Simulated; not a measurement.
Program: an electronic-structure code.

Input file:

```yaml
crystal:
  periodic: [false, false, false]
  atoms:
    - { symbol: Ge, position_ang: [0.006507, -0.283606, 0.34868] }
    - { symbol: H, position_ang: [0.036438, -0.248412, 1.872202] }
    - { symbol: O, position_ang: [1.625778, -0.45111, -0.331078] }
    - { symbol: H, position_ang: [2.266394, 0.17521, -0.000665] }
    - { symbol: O, position_ang: [-0.675762, 1.27915, -0.103777] }
    - { symbol: H, position_ang: [-0.794186, 1.408308, -1.04239] }
    - { symbol: H, position_ang: [0.156507, -0.183606, 0.34868] }
basis:
  gaussian: { orbitals: def2-SVP }
hamiltonian:
  xc: { name: BHLYP }
  dispersion: d4
neb:
  order_check: false
  images: 7
  f_tol: 0.03
  max_iterations: 8
  initial_path: linear
  final_atoms:
    - { symbol: Ge, position_ang: [-0.89687173, -0.39569961, 0.39950892] }
    - { symbol: H, position_ang: [1.68487662, 0.01705668, 1.57464394] }
    - { symbol: O, position_ang: [1.39201695, -0.02503831, 0.66468192] }
    - { symbol: H, position_ang: [1.94010218, -0.67728949, 0.22831997] }
    - { symbol: O, position_ang: [-1.19091432, 1.23365905, -0.27441297] }
    - { symbol: H, position_ang: [-0.86705482, 1.3795037, -1.15959826] }
    - { symbol: H, position_ang: [-0.37285387, -1.09119302, -0.95574351] }
```

Launched with:

```bash
$ dft run input.yaml --threads 1 --pin off --max-ram 2048MiB --backend cpu --events-out ev --progress --plain --runs-dir out
```

Q: What happens when this is run, and what is wrong with the input?

A: The last atom was typed 0.18 Å from the first. The program accepted the input, but its numbers aren't properties of this system. The calculation hadn't finished when its time ran out.

```
WARN: NEB end point (image 0): max|allowed force component| = 7.603e3 eV/Å (the criterion of neb.relax_end_points is 1.000e-2). That is over neb.f_tol: it is no minimum, so the barrier can be far off. Relax it first
NEB end point (image 8): max|allowed force component| = 2.409e-2 eV/Å (the criterion of neb.relax_end_points is 1.000e-2)
NEB iter   1: max|band force component| = 2.089e3 eV/Å  barrier→ = 0.0000 eV  barrier← = 865.1504 eV  Δτ_max = 0.2000 Å  (248 SCF iters)
NEB iter   2: max|band force component| = 3.646e2 eV/Å  barrier→ = 0.0000 eV  barrier← = 865.1504 eV  Δτ_max = 0.2000 Å  (254 SCF iters)
NEB iter   3: max|band force component| = 3.067e2 eV/Å  barrier→ = 0.0000 eV  barrier← = 865.1504 eV  Δτ_max = 0.2000 Å  (242 SCF iters)
Error: SIGTERM received: run cancelled behind 277 evaluations of the mean field
```

Run time: the BHLYP-D4/def2-SVP path search behind this (7 atoms in its input) was stopped at its time limit after 77 s of wall time on one thread of AMD EPYC 7R43 (Zen 3), with a peak memory of 0.17 GiB. The host was shared, and the program was a development build.
